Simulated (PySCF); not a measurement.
Molfile (atoms numbered from 1):
```
C5H9ClOSi2
     RDKit          3D

 18 18  0  0  0  0  0  0  0  0999 V2000
    3.1385   -0.2796   -0.6371 Si  0  0  0  0  0  4  0  0  0  0  0  0
    1.6066    0.2638   -0.7999 O   0  0  0  0  0  0  0  0  0  0  0  0
    0.4216    0.1824   -0.1919 C   0  0  0  0  0  0  0  0  0  0  0  0
    0.1872   -0.5086    0.9405 C   0  0  0  0  0  0  0  0  0  0  0  0
    1.5205   -1.3358    1.7070 Cl  0  0  0  0  0  0  0  0  0  0  0  0
   -1.0749   -0.6627    1.6212 C   0  0  0  0  0  0  0  0  0  0  0  0
   -2.2717   -0.3283    1.1212 C   0  0  0  0  0  0  0  0  0  0  0  0
   -2.4074    0.3989   -0.5933 Si  0  0  0  0  0  4  0  0  0  0  0  0
   -0.6274    1.0087   -0.8714 C   0  0  0  0  0  0  0  0  0  0  0  0
    3.6786    0.3481   -1.8379 H   0  0  0  0  0  0  0  0  0  0  0  0
    3.7718    0.2425    0.5703 H   0  0  0  0  0  0  0  0  0  0  0  0
    3.2109   -1.7356   -0.7132 H   0  0  0  0  0  0  0  0  0  0  0  0
   -0.9971   -1.1158    2.6021 H   0  0  0  0  0  0  0  0  0  0  0  0
   -3.1461   -0.5189    1.7255 H   0  0  0  0  0  0  0  0  0  0  0  0
   -3.3168    1.5482   -0.6539 H   0  0  0  0  0  0  0  0  0  0  0  0
   -2.8042   -0.5991   -1.5971 H   0  0  0  0  0  0  0  0  0  0  0  0
   -0.3641    1.0732   -1.9269 H   0  0  0  0  0  0  0  0  0  0  0  0
   -0.5347    2.0249   -0.4770 H   0  0  0  0  0  0  0  0  0  0  0  0
  1  2  1  0
  2  3  1  0
  3  4  2  0
  4  5  1  0
  4  6  1  0
  6  7  2  0
  7  8  1  0
  8  9  1  0
  9  3  1  0
  1 10  1  0
  1 11  1  0
  1 12  1  0
  6 13  1  0
  7 14  1  0
  8 15  1  0
  8 16  1  0
  9 17  1  0
  9 18  1  0
M  END
```

All values are calculated (PySCF): σ from GIAO-PBE0/pcSseg-1, geometry from GFN2-xTB. One conformer, no relativistic terms, gas phase, averaged over atoms made equivalent by symmetry, fast rotation or ring inversion.

δ = σ(ref) − σ, references computed at the same level: 13C (186.93 ppm), 1H (31.72 ppm), 29Si (349.16 ppm) against TMS; 17O (336.08 ppm) vs H2O; 35Cl (949.78 ppm) against HCl.

```csv
atoms,nucleus,count,Hirshfeld charge,δ (ppm)
H14,1H,1,0.04,5.61
H15/H16,1H,2,-0.08,?
O2,17O,1,-0.18,126.1
Si8,29Si,1,0.34,-56.1
Cl5,35Cl,1,0.01,?
H10/H11/H12,1H,3,-0.08,?
C3,13C,1,0.09,156.3
C7,13C,1,-0.16,114.5
H17/H18,1H,2,0.05,?
Si1,29Si,1,0.36,-42.4
C9,13C,1,-0.16,17.1
H13,1H,1,0.05,6.93
C4,13C,1,-0.03,118.1
C6,13C,1,-0.05,155.5
```

Question: Complete the table.

Answer: 
- H10/H11/H12: 5.40 ppm, hydrogen on a silicon bonded to O
- H15/H16: 4.57 ppm, hydrogen on a silicon bonded to 2 C, in a 6-membered ring
- H17/H18: 2.03 ppm, hydrogen on an allylic sp3 CH2 bonded to Si; allylic position
- Cl5: 178 ppm, chlorine bonded to C

Carbons that carry Cl, above all several Cl atoms, come out too deshielded, partly because spin–orbit coupling is missing. Shifts are as computed. Against solution values, carbons near 30 ppm lie about +3 ppm off and those near 130 ppm about +5 ppm; carbons on Cl a further +6 ppm. Of 1211 compounds with measured shifts, 218 miss one by over three times the rms of a fit or turn the order of signals round; such compounds aren't used in these exercises. Experimental scales use liquid or dissolved standards, which lie at an offset from isolated H2O (liquid H2O: subtract about 36 ppm).

The PBE0/pcSseg-1 NMR shielding run behind this (18 atoms in its input) took 2.2 min (wall time) on one thread of Intel Xeon at 2.5 GHz, with a peak memory of 1.1 GiB. The host was shared, so the time is rough.
